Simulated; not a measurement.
Species: the thallium ion Tl5+. Configuration: [Xe] 4f14 5d(up 4, down 4) (spins set by hand, not the high-spin state).

Calculated with a radial shooting solver on a logarithmic mesh with Libxc functionals: scalar-relativistic Kohn-Sham, r2SCAN, spin-polarised, spherical densities, finite nucleus; meta-GGA in the generalised Kohn-Sham scheme; Fermi nuclear charge, rms radius 5.4759 fm.

Energy parts (Ry):
total: -40473.1940
kinetic: 45561.8922
electron-nucleus: -100555.8815
Hartree: 15274.3455
exchange-correlation: -753.5502

Orbitals (lengths in bohr, moments of r in powers of bohr; <r^-3> diverges for s and p1/2; r(max) is where P^2 peaks):
| orbital | occ. | eigenvalue (Ry) | r(max) | <r^4> | <r^-3> |
|---|---|---|---|---|---|
| 1s | 2 | -6302.677 | 0.01003 | 3.762e-07 | - |
| 2s | 2 | -1128.331 | 0.05812 | 0.00005454 | - |
| 2p | 6 | -971.1691 | 0.04832 | 0.00004495 | 28150 |
| 3s | 2 | -273.8135 | 0.1638 | 0.001956 | - |
| 3p | 6 | -228.3813 | 0.1637 | 0.002174 | 6517 |
| 3d | 10 | -181.1579 | 0.1335 | 0.001675 | 794.8 |
| 4s | 2 | -65.31405 | 0.3689 | 0.04305 | - |
| 4p | 6 | -50.35612 | 0.3887 | 0.05763 | 1587 |
| 4d | 10 | -32.71526 | 0.3954 | 0.07837 | 171.0 |
| 4f | 14 | -13.22883 | 0.3588 | 0.1354 | 34.17 |
| 5s | 2 | -14.49159 | 0.8076 | 1.052 | - |
| 5p | 6 | -10.36085 | 0.9007 | 1.807 | 290.8 |
| 5d | 8 | -5.57516 | 1.083 | 5.052 | 21.93 |

The highest occupied level is 5d at -75.854 eV. The density falls to 0.001 e/bohr^3 at r = 2.88 bohr. Summed over all electrons, <r^2> = 30.81 bohr^2, which gives a Langevin (diamagnetic) susceptibility term of -24.4 x 10^-6 cm^3/mol. The electron density at the nucleus is 2.718e+06 e/bohr^3 (large components only).

The run behind this took 0.22 s (wall time) on one thread (processor not recorded).
